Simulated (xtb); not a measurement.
Cl3OSi, charge -1, singlet, at a GFN2-xTB geometry (a state made from the parent by changing its charge), atoms displaced at random by about 0.05 Å a coordinate; GFN1-xTB run with xtb.

The xtb input:
```
$ xtb mol.xyz --gfn 1 --chrg -1 --opt sloppy --json

# file mol.xyz
5

O     -0.01523887     0.00709194     1.97131491
Si    -0.01649774     0.00202995     0.50705823
Cl     1.75155754    -0.61056991    -0.45376198
Cl    -0.35005681     1.87453432    -0.48465002
Cl    -1.46933498    -1.15230757    -0.53319816
```

Question: What does xtb print? Leave out banner, timings and long lists.

Answer: 
```
   ID    Z sym.   atoms
    1    8 O      1
    2   14 Si     2
    3   17 Cl     3-5

           -------------------------------------------------
          |                Calculation Setup                |
           -------------------------------------------------

           -------------------------------------------------
          |                 G F N 1 - x T B                 |
           -------------------------------------------------

          ...................................................
          :                      SETUP                      :
          :.................................................:
          :  # basis functions                  44          :
          :  # atomic orbitals                  40          :
          :  # shells                           14          :
          :  # electrons                        32          :
          :  # halogen bonds                     3          :
          :  max. iterations                   250          :
          :  Hamiltonian                  GFN1-xTB          :
          :  restarted?                      false          :
          :  GBSA solvation                  false          :
          :  PC potential                    false          :
          :  electronic temp.          300.0000000     K    :
          :  accuracy                    1.0000000          :
          :  -> integral cutoff          0.2500000E+02      :
          :  -> integral neglect         0.1000000E-07      :
          :  -> SCF convergence          0.1000000E-05 Eh   :
          :  -> wf. convergence          0.2000000E-04 e    :
          :  Broyden damping             0.4000000          :
          :  net charge                         -1          :
          :  unpaired electrons                  0          :
          ...................................................

 iter      E             dE          RMSdq      gap      omega  full diag
   1    -19.9149470 -0.199149E+02  0.836E+00    8.63       0.0  T
   2    -19.9172545 -0.230749E-02  0.496E+00    8.76       1.0  T
   3    -19.9123738  0.488068E-02  0.854E-01    8.53       1.0  T
   4    -19.9179880 -0.561423E-02  0.118E-01    8.67       1.0  T
   5    -19.9180140 -0.260092E-04  0.581E-02    8.66       1.0  T
   6    -19.9180188 -0.477224E-05  0.261E-03    8.66      17.1  T
   7    -19.9180188 -0.289045E-07  0.950E-04    8.66      47.1  T
   8    -19.9180188 -0.656964E-08  0.906E-05    8.66     493.7  T
   9    -19.9180188  0.102816E-10  0.498E-05    8.66     898.5  T

   *** convergence criteria satisfied after 9 iterations ***

         :::::::::::::::::::::::::::::::::::::::::::::::::::::
         ::                     SUMMARY                     ::
         :::::::::::::::::::::::::::::::::::::::::::::::::::::
         :: total energy             -19.845296475028 Eh    ::
         :: gradient norm              0.121885833451 Eh/a0 ::
         :: HOMO-LUMO gap              8.659777149098 eV    ::
         ::.................................................::
         :: SCC energy               -19.918018833685 Eh    ::
         :: -> electrostatic           0.141408867892 Eh    ::
         :: repulsion energy           0.075454742355 Eh    ::
         :: dispersion energy         -0.002732383698 Eh    ::
         :: halogen bond corr.         0.000000000000 Eh    ::
         :: add. restraining           0.000000000000 Eh    ::
         :: total charge              -1.000000000000 e     ::
         :::::::::::::::::::::::::::::::::::::::::::::::::::::

      -----------------------------------------------------------
     |                   =====================                   |
     |                        A N C O P T                        |
     |                   =====================                   |
     |               Approximate Normal Coordinate               |
     |                Rational Function Optimizer                |
[...]
 * total energy  :   -19.8452965 Eh     change       -0.2013678E-10 Eh
 * total energy  :   -19.8504202 Eh     change       -0.5123764E-02 Eh
 * total energy  :   -19.8511610 Eh     change       -0.7407135E-03 Eh
 * total energy  :   -19.8514403 Eh     change       -0.2793906E-03 Eh
 * total energy  :   -19.8513919 Eh     change        0.4846168E-04 Eh
 * total energy  :   -19.8515466 Eh     change       -0.1546956E-03 Eh
 * total energy  :   -19.8515469 Eh     change       -0.2838009E-06 Eh
   *** GEOMETRY OPTIMIZATION CONVERGED AFTER 7 ITERATIONS ***
         :: total energy             -19.851546861006 Eh    ::
[...]
          |                Property Printout                |
           -------------------------------------------------

    * Orbital Energies and Occupations

         #    Occupation            Energy/Eh            Energy/eV
      -------------------------------------------------------------
         1        2.0000           -0.7275345             -19.7972
       ...           ...                  ...                  ...
         4        2.0000           -0.5185691             -14.1110
         5        2.0000           -0.3971783             -10.8078
         6        2.0000           -0.3441846              -9.3657
         7        2.0000           -0.3437706              -9.3545
         8        2.0000           -0.3340966              -9.0912
         9        2.0000           -0.3251068              -8.8466
        10        2.0000           -0.3246483              -8.8341
        11        2.0000           -0.3009514              -8.1893
        12        2.0000           -0.3003681              -8.1734
        13        2.0000           -0.2972089              -8.0875
        14        2.0000           -0.2888339              -7.8596
        15        2.0000           -0.2857586              -7.7759
        16        2.0000           -0.2854946              -7.7687 (HOMO)
        17                          0.0294534               0.8015 (LUMO)
        18                          0.0570823               1.5533
        19                          0.0583638               1.5882
        20                          0.0969529               2.6382
        21                          0.1348441               3.6693
        22                          0.1348654               3.6699
        23                          0.1400667               3.8114
        24                          0.1400741               3.8116
        25                          0.1406781               3.8280
        26                          0.1428348               3.8867
        27                          0.1429125               3.8888
       ...                                ...                  ...
        40                          1.6241298              44.1948
      -------------------------------------------------------------
                  HL-Gap            0.3149480 Eh            8.5702 eV
             Fermi-level           -0.1280206 Eh           -3.4836 eV

  Mulliken/CM5 charges         n(s)   n(p)   n(d)
     1O    -0.56978 -0.57514   1.674  4.896  0.000
     2Si    0.45787  0.34478   0.860  1.445  1.237
     3Cl   -0.29593 -0.25645   1.908  5.398 -0.010
     4Cl   -0.29684 -0.25739   1.908  5.399 -0.010
     5Cl   -0.29531 -0.25581   1.908  5.397 -0.010

Wiberg/Mayer (AO) data.
largest (>0.10) Wiberg bond orders for each atom

 ---------------------------------------------------------------------------
     #   Z sym  total        # sym  WBO       # sym  WBO       # sym  WBO
 ---------------------------------------------------------------------------
     1   8 O    2.193 --     2 Si   2.088
     2  14 Si   5.297 --     1 O    2.088     5 Cl   1.071     3 Cl   1.070
                             4 Cl   1.069
     3  17 Cl   1.149 --     2 Si   1.070
     4  17 Cl   1.148 --     2 Si   1.069
     5  17 Cl   1.150 --     2 Si   1.071
 ---------------------------------------------------------------------------

Topologies differ in total number of bonds
Writing topology from bond orders to xtbtopo.mol

 dipole moment from electron density (au)
     X       Y       Z
   0.0477  -0.0434  -1.4558  total (Debye):    3.704

optimized geometry written to: xtbopt.xyz

           -------------------------------------------------
          | TOTAL ENERGY              -19.851546861006 Eh   |
          | GRADIENT NORM               0.001167920587 Eh/α |
          | HOMO-LUMO GAP               8.570172137975 eV   |
           -------------------------------------------------

normal termination of xtb
```
